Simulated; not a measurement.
Species: Cf XXXV. Configuration: [Kr] 4d10 4f14 5s2 5p2.

Method: non-relativistic Kohn-Sham, PBE, spin-polarised, spherical densities, point nucleus; open shells are filled with parallel spins first (spin-orbit coupling, left out, can overturn this in heavy ions); relativity is left out, which matters for an element this heavy; computed with a radial shooting solver on a logarithmic mesh with Libxc functionals.

Energy parts (hartree):
| part | energy |
|---|---|
| total | -29290.3951 |
| kinetic | 29286.3830 |
| electron-nucleus | -66919.5656 |
| Hartree | 8783.3076 |
| exchange-correlation | -440.5200 |

Orbitals (lengths in bohr, moments of r in powers of bohr; <r^-3> diverges for s and p1/2; r(90%) holds 90 % of the orbital's charge):
\begin{tabular}{lrrrrr}
orbital & occ. & eigenvalue (hartree) & <r^-3> & <r> & r(90%) \\ \hline
1s up & 1 & -4248.738 & - & 0.01542 & 0.0274 \\
1s down & 1 & -4248.711 & - & 0.01542 & 0.0274 \\
2s up & 1 & -778.2852 & - & 0.06438 & 0.0985 \\
2s down & 1 & -778.2721 & - & 0.06438 & 0.0985 \\
2p up & 3 & -755.9285 & 34300 & 0.05424 & 0.0874 \\
2p down & 3 & -755.9061 & 34300 & 0.05424 & 0.0874 \\
3s up & 1 & -228.0412 & - & 0.1592 & 0.232 \\
3s down & 1 & -228.0257 & - & 0.1592 & 0.232 \\
3p up & 3 & -216.9736 & 7905 & 0.1507 & 0.224 \\
3p down & 3 & -216.9541 & 7904 & 0.1507 & 0.224 \\
3d up & 5 & -196.3409 & 1450 & 0.1302 & 0.200 \\
3d down & 5 & -196.3219 & 1450 & 0.1302 & 0.200 \\
4s up & 1 & -85.88096 & - & 0.3325 & 0.471 \\
4s down & 1 & -85.84518 & - & 0.3324 & 0.471 \\
4p up & 3 & -80.63267 & 2165 & 0.3302 & 0.473 \\
4p down & 3 & -80.59439 & 2166 & 0.3301 & 0.473 \\
4d up & 5 & -70.84129 & 370.6 & 0.3225 & 0.473 \\
4d down & 5 & -70.80207 & 371.0 & 0.3223 & 0.472 \\
4f up & 7 & -57.24815 & 100.6 & 0.3016 & 0.458 \\
4f down & 7 & -57.21106 & 100.7 & 0.3012 & 0.457 \\
5s up & 1 & -43.46612 & - & 0.6139 & 0.851 \\
5s down & 1 & -43.24589 & - & 0.6138 & 0.851 \\
5p up & 2 & -41.10665 & 733.8 & 0.6231 & 0.868 \\
5p down & 0 & -40.88725 & 735.1 & 0.6231 & 0.868 \\
5d up & 0 & -36.81933 & 121.6 & 0.6405 & 0.902 \\
5d down & 0 & -36.60477 & 121.7 & 0.6407 & 0.903 \\
6s up & 0 & -26.49711 & - & 0.9838 & 1.35 \\
6s down & 0 & -26.38377 & - & 0.9849 & 1.35 \\
\end{tabular}

The highest occupied level is 5p up at -1118.6 eV. Spin moment in Bohr magnetons: 2. The spin density at the nucleus is -3.963 e/bohr^3 (1s -2.216, 2s 0.283, 3s 0.527, 4s -0.915, 5s -1.642).

Time and hardware: the calculation behind this took 0.22 s on one thread (processor not recorded).
